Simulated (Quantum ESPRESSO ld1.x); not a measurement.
Input file for ld1.x (Quantum ESPRESSO 7.5):

```
 &input
    zed=100.0,
    iswitch=1,
    rel=1,
    lsd=1,
    dft='SLA-VWN',
    config='[Rn] 5f12 7s2',
    prefix='ld1',
    max_out_wfc=37,
    file_charge='ld1.rho',
 /
```

Command: `OMP_NUM_THREADS=1 ld1.x < ld1.in > ld1.out`

It prints:

```
     Program LD1 v.7.5 starts

     --------------------------- All-electron run ----------------------------

     scalar relativistic calculation

     atomic number is100.00
     dft =SLA-VWN   lsd =1 sic =0 latt =0  beta=0.20 tr2=1.0E-14
     Exchange-correlation= SLA-VWN
                           (   1   2   0   0   0   0   0)
     mesh =2153 r(mesh) = 100.56757 a.u. xmin = -8.00 dx = 0.00800
     1 Ry =  13.60569312 eV, c = 137.03599908

     n l     nl                  e(Ry)          e(Ha)          e(eV)
     1 0     1S 1( 1.00)    -10502.1981     -5251.0990   -142889.6843
     2 0     2S 1( 1.00)     -2029.2818     -1014.6409    -27609.7849
     2 1     2P 1( 3.00)     -1627.1929      -813.5964    -22139.0871
     3 0     3S 1( 1.00)      -525.4800      -262.7400     -7149.5197
     3 1     3P 1( 3.00)      -416.1414      -208.0707     -5661.8916
     4 0     4S 1( 1.00)      -140.0046       -70.0023     -1904.8590
     4 1     4P 1( 3.00)      -104.4698       -52.2349     -1421.3845
     3 2     3D 1( 5.00)      -334.1441      -167.0721     -4546.2626
     5 0     5S 1( 1.00)       -32.1850       -16.0925      -437.8996
     5 1     5P 1( 3.00)       -20.7672       -10.3836      -282.5516
     4 2     4D 1( 5.00)       -73.2571       -36.6285      -996.7133
     6 0     6S 1( 1.00)        -4.4709        -2.2355       -60.8301
     5 2     5D 1( 5.00)       -10.0728        -5.0364      -137.0469
     4 3     4F 1( 7.00)       -41.6664       -20.8332      -566.9008
     6 1     6P 1( 3.00)        -1.8711        -0.9356       -25.4581
     5 3     5F 1( 7.00)        -0.4145        -0.2072        -5.6394
     7 0     7S 1( 1.00)        -0.3158        -0.1579        -4.2969
     1 0     1S 2( 1.00)    -10502.1981     -5251.0990   -142889.6844
     2 0     2S 2( 1.00)     -2029.2804     -1014.6402    -27609.7670
     2 1     2P 2( 3.00)     -1627.1916      -813.5958    -22139.0693
     3 0     3S 2( 1.00)      -525.4598      -262.7299     -7149.2454
     3 1     3P 2( 3.00)      -416.1201      -208.0600     -5661.6023
     4 0     4S 2( 1.00)      -139.9896       -69.9948     -1904.6557
     4 1     4P 2( 3.00)      -104.4560       -52.2280     -1421.1958
     3 2     3D 2( 5.00)      -334.1267      -167.0634     -4546.0255
     5 0     5S 2( 1.00)       -32.1235       -16.0618      -437.0630
     5 1     5P 2( 3.00)       -20.6918       -10.3459      -281.5259
     4 2     4D 2( 5.00)       -73.2418       -36.6209      -996.5051
     6 0     6S 2( 1.00)        -4.3992        -2.1996       -59.8543
     5 2     5D 2( 5.00)        -9.9881        -4.9940      -135.8950
     4 3     4F 2( 7.00)       -41.6453       -20.8226      -566.6128
     6 1     6P 2( 3.00)        -1.8215        -0.9108       -24.7833
     5 3     5F 2( 5.00)        -0.3365        -0.1683        -4.5783
     7 0     7S 2( 1.00)        -0.3097        -0.1548        -4.2136

     final scf error:  8.2E-15 reached in  28 iterations

     Etot =  -69433.852111 Ry,  -34716.926056 Ha, -944695.684172 eV
     Total magnetization:    2.00 Bohr mag.

     Ekin =   85305.160662 Ry,   42652.580331 Ha, 1160635.837780 eV
     Encl = -179203.094933 Ry,  -89601.547467 Ha,-2438182.316351 eV
     Eh   =   25532.962865 Ry,   12766.481433 Ha,  347393.657265 eV
     Exc  =   -1068.880706 Ry,    -534.440353 Ha,  -14542.862867 eV

     normalization and overlap integrals

     s(1S/1S) =  1.000000  <r> =   0.0120  <r2> =    0.0002  r(max) =   0.0069
     s(1S/2S) = -0.067246
     s(1S/3S) = -0.029144
     s(1S/4S) = -0.014979
     s(1S/5S) = -0.007820
     s(1S/6S) = -0.003480
     s(1S/7S) = -0.000979
     s(2S/2S) =  1.000000  <r> =   0.0502  <r2> =    0.0030  r(max) =   0.0422
     s(2S/3S) = -0.019562
     s(2S/4S) = -0.009546
     s(2S/5S) = -0.004920
     s(2S/6S) = -0.002182
     s(2S/7S) = -0.000613
     s(2P/2P) =  1.000000  <r> =   0.0481  <r2> =    0.0028  r(max) =   0.0371
     s(2P/3P) = -0.014278
     s(2P/4P) = -0.006668
     s(2P/5P) = -0.003301
     s(2P/6P) = -0.001250
     s(3S/3S) =  1.000000  <r> =   0.1300  <r2> =    0.0194  r(max) =   0.1204
     s(3S/4S) = -0.007160
     s(3S/5S) = -0.003534
     s(3S/6S) = -0.001552
     s(3S/7S) = -0.000436
     s(3P/3P) =  1.000000  <r> =   0.1364  <r2> =    0.0216  r(max) =   0.1253
     s(3P/4P) = -0.005748
     s(3P/5P) = -0.002725
     s(3P/6P) = -0.001023
     s(4S/4S) =  1.000000  <r> =   0.2792  <r2> =    0.0879  r(max) =   0.2658
     s(4S/5S) = -0.002638
     s(4S/6S) = -0.001125
     s(4S/7S) = -0.000315
     s(4P/4P) =  1.000000  <r> =   0.3050  <r2> =    0.1056  r(max) =   0.2902
     s(4P/5P) = -0.002089
     s(4P/6P) = -0.000763
     s(3D/3D) =  1.000000  <r> =   0.1247  <r2> =    0.0182  r(max) =   0.1026
     s(3D/4D) = -0.004220
     s(3D/5D) = -0.001789
     s(5S/5S) =  1.000000  <r> =   0.5657  <r2> =    0.3578  r(max) =   0.5416
     s(5S/6S) = -0.000781
     s(5S/7S) = -0.000216
     s(5P/5P) =  1.000000  <r> =   0.6432  <r2> =    0.4645  r(max) =   0.6058
     s(5P/6P) = -0.000521
     s(4D/4D) =  1.000000  <r> =   0.3151  <r2> =    0.1141  r(max) =   0.2925
     s(4D/5D) = -0.001544
     s(6S/6S) =  1.000000  <r> =   1.2482  <r2> =    1.7435  r(max) =   1.1398
     s(6S/7S) = -0.000119
     s(5D/5D) =  1.000000  <r> =   0.7434  <r2> =    0.6278  r(max) =   0.6776
     s(4F/4F) =  1.000000  <r> =   0.3048  <r2> =    0.1078  r(max) =   0.2493
     s(4F/5F) = -0.000815
     s(6P/6P) =  1.000000  <r> =   1.6068  <r2> =    2.9240  r(max) =   1.3921
     s(5F/5F) =  1.000000  <r> =   1.1189  <r2> =    1.5731  r(max) =   0.8276
     s(7S/7S) =  1.000000  <r> =   3.7784  <r2> =   16.2815  r(max) =   3.1482
     s(1S/1S) =  1.000000  <r> =   0.0120  <r2> =    0.0002  r(max) =   0.0069
     s(1S/2S) = -0.067246
     s(1S/3S) = -0.029144
     s(1S/4S) = -0.014979
     s(1S/5S) = -0.007826
     s(1S/6S) = -0.003467
     s(1S/7S) = -0.000966
     s(2S/2S) =  1.000000  <r> =   0.0502  <r2> =    0.0030  r(max) =   0.0422
     s(2S/3S) = -0.019562
     s(2S/4S) = -0.009545
     s(2S/5S) = -0.004924
     s(2S/6S) = -0.002174
     s(2S/7S) = -0.000605
     s(2P/2P) =  1.000000  <r> =   0.0481  <r2> =    0.0028  r(max) =   0.0371
     s(2P/3P) = -0.014278
     s(2P/4P) = -0.006668
     s(2P/5P) = -0.003304
     s(2P/6P) = -0.001239
     s(3S/3S) =  1.000000  <r> =   0.1300  <r2> =    0.0194  r(max) =   0.1204
     s(3S/4S) = -0.007159
     s(3S/5S) = -0.003537
     s(3S/6S) = -0.001547
     s(3S/7S) = -0.000430
     s(3P/3P) =  1.000000  <r> =   0.1364  <r2> =    0.0216  r(max) =   0.1253
     s(3P/4P) = -0.005748
     s(3P/5P) = -0.002727
     s(3P/6P) = -0.001014
     s(4S/4S) =  1.000000  <r> =   0.2792  <r2> =    0.0879  r(max) =   0.2658
     s(4S/5S) = -0.002640
     s(4S/6S) = -0.001121
     s(4S/7S) = -0.000310
     s(4P/4P) =  1.000000  <r> =   0.3050  <r2> =    0.1055  r(max) =   0.2902
     s(4P/5P) = -0.002091
     s(4P/6P) = -0.000757
     s(3D/3D) =  1.000000  <r> =   0.1247  <r2> =    0.0182  r(max) =   0.1026
     s(3D/4D) = -0.004220
     s(3D/5D) = -0.001790
     s(5S/5S) =  1.000000  <r> =   0.5654  <r2> =    0.3575  r(max) =   0.5416
     s(5S/6S) = -0.000779
     s(5S/7S) = -0.000213
     s(5P/5P) =  1.000000  <r> =   0.6428  <r2> =    0.4640  r(max) =   0.6058
     s(5P/6P) = -0.000517
     s(4D/4D) =  1.000000  <r> =   0.3151  <r2> =    0.1141  r(max) =   0.2925
     s(4D/5D) = -0.001546
     s(6S/6S) =  1.000000  <r> =   1.2515  <r2> =    1.7533  r(max) =   1.1398
     s(6S/7S) = -0.000117
     s(5D/5D) =  1.000000  <r> =   0.7431  <r2> =    0.6274  r(max) =   0.6776
     s(4F/4F) =  1.000000  <r> =   0.3047  <r2> =    0.1078  r(max) =   0.2493
     s(4F/5F) = -0.000810
     s(6P/6P) =  1.000000  <r> =   1.6167  <r2> =    2.9623  r(max) =   1.4033
     s(5F/5F) =  1.000000  <r> =   1.1341  <r2> =    1.6333  r(max) =   0.8276
     s(7S/7S) =  1.000000  <r> =   3.8131  <r2> =   16.5829  r(max) =   3.1735

     ------------------------ End of All-electron run ------------------------
```

Run on one thread of a shared host, so times are rough (Intel(R) Xeon(R) Processor @ 2.60GHz): 0.92 s of CPU time, 0.99 s wall, 28 iterations on 2153 mesh points.
